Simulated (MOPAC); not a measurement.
MOPAC input (PM3):

```
PM3 PRECISE GNORM=0.05 LET XYZ CHARGE=2 GEO-OK AUX(PRECISION=9) THREADS=1
H2Sn

Sn    0.00019400 1   -0.00062600 1   -0.09401600 1
H     0.38164500 1    0.04041000 1    2.35103600 1
H    -0.39136600 1   -0.00913100 1    2.34976700 1
```

Output:

```
 *******************************************************************************
 **                                                                           **
 **                              MOPAC v23.2.5                                **
 **                                                                           **
 *******************************************************************************
 ** MOPAC's Digital Object Identifier: https://doi.org/10.5281/zenodo.6511958 **
 **                                                                           **
 ** Please cite the open-source release paper for use of this MOPAC version:  **
 ** J. E. Moussa and J. J. P. Stewart (2026)                                  **
 ** MOPAC: An open-source semiempirical molecular orbital program             **
 ** J. Open Source Softw., 11(119), 8025, https://doi.org/10.21105/joss.08025 **
 *******************************************************************************

                              PM3 CALCULATION RESULTS

 *******************************************************************************
 *  PM3        - The PM3 Hamiltonian to be used
 *  GEO-OK     - OVERRIDE INTERATOMIC DISTANCE AND OTHER SAFETY CHECKS
 *
 *
 *
 *                 CHARGE ON SYSTEM = +2
 *
 *
 *
 *  LET        - OVERRIDE SOME SAFETY CHECKS
 *  PRECISE    - TIGHTER CRITERIA TO BE USED
 *  XYZ        - CARTESIAN COORDINATE SYSTEM TO BE USED
 *  GNORM      - EXIT WHEN GRADIENT NORM DROPS BELOW 0.050
 *  AUX        - OUTPUT AUXILIARY INFORMATION
 *******************************************************************************
PM3 PRECISE GNORM=0.05 LET XYZ CHARGE=2 GEO-OK AUX(PRECISION=9) THREADS=1
 H2Sn

   ATOM   CHEMICAL          X               Y               Z
  NUMBER   SYMBOL      (ANGSTROMS)     (ANGSTROMS)     (ANGSTROMS)

     1      Sn          0.00019400  *  -0.00062600  *  -0.09401600  *
     2       H          0.38164500  *   0.04041000  *   2.35103600  *
     3       H         -0.39136600  *  -0.00913100  *   2.34976700  *

          CARTESIAN COORDINATES

    NO.       ATOM           X           Y           Z

     1        Sn          0.0002     -0.0006     -0.0940
     2         H          0.3816      0.0404      2.3510
     3         H         -0.3914     -0.0091      2.3498

  H: (PM3): J. J. P. STEWART, J. COMP. CHEM. 10, 209 (1989).
 Sn: (PM3): J. J. P. STEWART, J. COMP. CHEM. 12, 320-341 (1991).

           Empirical Formula: H2 Sn  =     3 atoms

      MOLECULAR POINT GROUP   :   C2v

      RHF CALCULATION, NO. OF DOUBLY OCCUPIED LEVELS = 2

          Geometry optimization using EF

          DIAGONAL MATRIX USED AS START HESSIAN

 CYCLE:     1  GRAD.:    61.470 HEAT:  510.1988
 CYCLE:     2  GRAD.:   387.988 HEAT:  535.2012
 CYCLE:     3  GRAD.:    24.501 HEAT:  509.0082
 CYCLE:     4  GRAD.:     9.106 HEAT:  508.8337
 CYCLE:     5  GRAD.:     0.830 HEAT:  508.8054
 CYCLE:     6  GRAD.:     0.546 HEAT:  508.8045
 CYCLE:     7  GRAD.:     0.351 HEAT:  508.8034
 CYCLE:     8  GRAD.:     0.014 HEAT:  508.8031

     GRADIENT =  0.01377 IS LESS THAN CUTOFF =  0.05000

 -------------------------------------------------------------------------------
 PM3 PRECISE GNORM=0.05 LET XYZ CHARGE=2 GEO-OK AUX(PRECISION=9) THREADS=1
 H2Sn

     GEOMETRY OPTIMISED USING EIGENVECTOR FOLLOWING (EF).
     SCF FIELD WAS ACHIEVED

                              PM3 CALCULATION
                                                       MOPAC v23.2.5 Linux

          FINAL HEAT OF FORMATION =        508.80312 KCAL/MOL =    2128.83225 KJ/MOL

          COSMO AREA              =         89.01 SQUARE ANGSTROMS
          COSMO VOLUME            =         75.87 CUBIC ANGSTROMS

          GRADIENT NORM           =          0.01377          =       0.00795 PER ATOM
          IONIZATION POTENTIAL    =         23.814479 EV
          HOMO LUMO ENERGIES (EV) =        -23.814-12.460
          NO. OF FILLED LEVELS    =          2
          MOLECULAR WEIGHT        =        120.7058         POINT GROUP:  C2v

          MOLECULAR DIMENSIONS (Angstroms)

            Atom       Atom       Distance
            H     2   Sn     1     2.48688
            H     3    H     2     0.70565
            H     3   Sn     1     0.00000

          SCF CALCULATIONS        =          9

   ATOM   CHEMICAL          X               Y               Z
  NUMBER   SYMBOL      (ANGSTROMS)     (ANGSTROMS)     (ANGSTROMS)

     1      Sn          0.00019937  *  -0.00064331  *  -0.09661701  *
     2       H          0.35088780  *   0.03853460  *   2.36509850  *
     3       H         -0.36066710  *  -0.00706778  *   2.36392990  *

                             CARTESIAN COORDINATES

   1   Sn        0.000199372    -0.000643308    -0.096617008
   2    H        0.350887805     0.038534602     2.365098500
   3    H       -0.360667098    -0.007067782     2.363929896

           Empirical Formula: H2 Sn  =     3 atoms

      MOLECULAR POINT GROUP   :   C2v

                  EIGENVALUES
 -27.78969 -23.81448 -12.46029 -12.44098 -11.99727  -6.50727

              NET ATOMIC CHARGES AND DIPOLE CONTRIBUTIONS

  ATOM NO.   TYPE          CHARGE      No. of ELECS.   s-Pop       p-Pop
    1         Sn           1.903126        2.0969     1.99924     0.09764
    2          H           0.048437        0.9516     0.95156
    3          H           0.048437        0.9516     0.95156
 DIPOLE           X         Y         Z       TOTAL
 POINT-CHG.    -0.002     0.005     0.750     0.750
 HYBRID        -0.001     0.002     0.254     0.254
 SUM           -0.002     0.007     1.004     1.004

          ATOMIC ORBITAL ELECTRON POPULATIONS

     Atom    s        px        py        pz
    1 Sn   1.99924   0.00000   0.00000   0.09763
    2  H   0.95156
    3  H   0.95156

 **********************
 *                    *
 * JOB ENDED NORMALLY *
 *                    *
 **********************

 == MOPAC DONE ==
```

The dipole moment of an ion depends on the origin.

The geometry given is a B3LYP-D3(BJ)/def2-TZVP minimum.
